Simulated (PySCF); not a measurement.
Species: C₈H₇F.
SMILES: `F[C@@]12C=C[C@H]3C=C[C@@H]1[C@H]32`

A PySCF run (density fitting, gas phase, GFN2-xTB geometry) gave HOMO -4.07 eV, LUMO 2.67 eV, dipole 0.82 D and E = -403.242 Eh.

**Question.** Which of these levels was it?
A. PBE/def2-SVP
B. HSE06/STO-3G
C. mPW1PW91/pcSseg-1
D. HCTH407/STO-3G
E. PBE0/def2-SVPD

**Answer.** B. It is HSE06/STO-3G. All candidates on this geometry:

```json
{"level and settings": "PBE/def2-SVP", "kind": "GGA", "basis functions": "161", "SCF cycles": "16", "E (Eh)": "-408.0215", "HOMO (eV)": "-5.51", "LUMO (eV)": "-1.04", "dipole (D)": "1.42"}
{"level and settings": "HCTH407/STO-3G, grid level 3", "kind": "GGA", "basis functions": "52", "SCF cycles": "14", "E (Eh)": "-403.6856", "HOMO (eV)": "-3.32", "LUMO (eV)": "1.64", "dipole (D)": "0.65"}
{"level and settings": "PBE0/def2-SVPD", "kind": "global hybrid", "basis functions": "239", "SCF cycles": "14", "E (Eh)": "-408.0821", "HOMO (eV)": "-6.74", "LUMO (eV)": "-0.32", "dipole (D)": "1.86"}
{"level and settings": "mPW1PW91/pcSseg-1", "kind": "global hybrid", "basis functions": "188", "SCF cycles": "14", "E (Eh)": "-408.6758", "HOMO (eV)": "-6.75", "LUMO (eV)": "-0.26", "dipole (D)": "1.73"}
{"level and settings": "HSE06/STO-3G", "kind": "screened hybrid, exact exchange at short range", "basis functions": "52", "SCF cycles": "13", "E (Eh)": "-403.2416", "HOMO (eV)": "-4.07", "LUMO (eV)": "2.67", "dipole (D)": "0.82"}
```

The nearest other candidate, by the summed differences of HOMO and LUMO, is HCTH407/STO-3G: its HOMO differs by +0.75 eV and its LUMO by -1.03 eV. Cycle counts include a coarse-grid stage where the run had one.

Run times: 5 timed runs behind this (inputs of 16 atoms) took 9.3 s to 2 min of wall time each (median 40 s), on one thread of Intel Xeon Platinum 8488C (where recorded). Among them: HSE06/STO-3G indirect spin-spin coupling, 26 s; PBE/def2-SVP NMR shielding, 40 s; mPW1PW91/pcSseg-1 NMR shielding, 70 s; TDDFT PBE0/def2-SVPD, 2 min. Each time covers all that its run computed. Some hosts were shared with other jobs.
